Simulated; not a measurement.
The numbers below are computed, except where a source is named.
Bk II, configuration [Rn] 5f9 7s0.75 6d0.25 (fractional occupations, a model configuration). Code: a radial shooting solver on a logarithmic mesh with Libxc functionals. Model: Dirac Kohn-Sham, PBEsol, spin-unpolarised, spherical densities, point nucleus; open shells fill j = l - 1/2 first.

Normalised radial functions P(r) = r R(r) (large component), r in bohr:

```
   r/bohr * 5f7/2 (the largest magnitude, 0.912, reaches the edge; | marks zero)
 0.001843                             *
 0.002538                             *
 0.003496                             *
 0.004775                             *
 0.006576                             *
 0.009056                             *
  0.01247                             *
  0.01718                             *
  0.02346                             *
  0.03231                             *
   0.0445                             |*
  0.06128                             | *
  0.08372                             |   *
   0.1153                             |       *
   0.1588                             |           *
   0.2187                             |             *
   0.3011                             |         *
   0.4114                           * |
   0.5665            *                |
   0.7801  *                          |
    1.074  *                          |
    1.468        *                    |
    2.021                *            |
    2.784                      *      |
    3.833                          *  |
    5.279                            *|
    7.212                             *
    9.932                             *
```

5f7/2: eigenvalue -8.807 eV, 1 radial node at r = 0.396 bohr, <r> = 1.28 bohr, 90 % of the charge inside 2.10 bohr.

Run time: the run behind this took 0.34 s (wall time) on one thread of Arm Neoverse N1. The host was shared, so the time is rough.
